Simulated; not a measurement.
Task: Species: Md LXXV. Configuration: [Ar] 3d9 (the NIST ground configuration). Method: Dirac Kohn-Sham, PBE, spin-unpolarised, spherical densities, point nucleus; open shells are shared between the two j in proportion to 2j + 1; computed with a radial shooting solver on a logarithmic mesh with Libxc functionals. Some entries of the table are withheld. Estimate them.

orbital,occ.,eigenvalue (eV),<r> (bohr),<1/r> (bohr^-1)
1s1/2,2,-151708.5,0.01176,148.2
2s1/2,2,(1),0.04838,38.40
2p1/2,2,-32737.80,0.03862,38.17
2p3/2,4,-26522.24,0.05008,25.51
3s1/2,2,-12332.54,0.1242,14.12
3p1/2,2,-11941.92,0.1158,(2)
3p3/2,4,-10389.53,0.1346,(3)
3d3/2,3.6,-9840.855,0.1149,10.45
3d5/2,5.4,-9537.218,0.1203,9.846

Result: 
(1) 2s1/2 eigenvalue (eV): -33654.05
(2) 3p1/2 <1/r> (bohr^-1): 13.97
(3) 3p3/2 <1/r> (bohr^-1): 10.59

The run behind this took 0.07 s of wall time on one thread (processor not recorded).
